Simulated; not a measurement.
Isolated molecules relaxed with PBE0-D4/def2-TZVP; ΔE leaves out vibrations. CBS: MP2 limit from def2 TZ/QZ plus the TZ coupled-cluster correction, frozen cores. This one scheme is used for every species. DFT in def2-TZVPP. B3LYP here is the variant with VWN-RPA as its local correlation; programs differ in this. For Ga outer-core shells are correlated without core-valence functions, which leaves a few kJ/mol of doubt a bond. Scalar relativity is left out up to krypton. Each species was taken in one conformer, which may not be the lowest.

`F[CH]([GaH2])B[SiH3]` + `BO` → `BOC(F)B[SiH3]` + `[GaH3]`  (substitution at a C–Ga bond)

```
          level  ΔE (kcal/mol)
         PBE-D4           32.8
        PBE0-D4           29.7
       B3LYP-D4           24.6
           PBE0           28.7
 MP2/def2-TZVPP           30.3
CCSD/def2-TZVPP           23.7
  HF/def2-QZVPP            5.6
   HF/CBS(def2)            5.5
```

(1) What does CCSD(T)/CBS give? (Best estimate.)

Largest T1 diagnostic among the species: 0.014.

Results:

(1) The calculation gave: +28.3 kcal/mol. The listed levels differ from it by 4.5, 1.4, -3.7, 0.4, 2.0, -4.6, -22.7, -22.8 kcal/mol.

From PBE to PBE0 (25 % exact exchange), in def2-TZVPP and without D4, ΔE moves by −2.9 kcal/mol. The D4 term adds +2.2 kcal/mol with B3LYP and +1.1 kcal/mol with PBE0; it sums over pairs of atoms, weighted by their polarisabilities, and B3LYP, whose exchange is more repulsive, gets the larger term. In def2-TZVPP, CCSD(T) changes the Hartree–Fock value by +21.1 kcal/mol (the triples alone add +3.4 kcal/mol) and MP2 changes it by +24.4 kcal/mol.

CCSD(T)/CBS has its own doubt, a few kJ/mol and more with outer-core shells, so smaller differences from it don't rank the levels.

Wall times of runs on species here (4 to 13 atoms): PBE-D4/def2-TZVPP single point (4 runs), 0.75 to 4.1 s each on 2 to 4 threads; B3LYP-D4/def2-TZVPP single point (4 runs), 0.85 to 8.5 s each on 2 to 4 threads; CCSD(T)/def2-QZVPP single point (2 runs), 29 to 37 s each on 2 threads; CCSD(T)/def2-TZVPP single point (4 runs), 2.5 s to 19 min each on 2 to 4 threads. The processor was Arm Neoverse V1 (where recorded). Some hosts were shared with other jobs. The program was a development build.
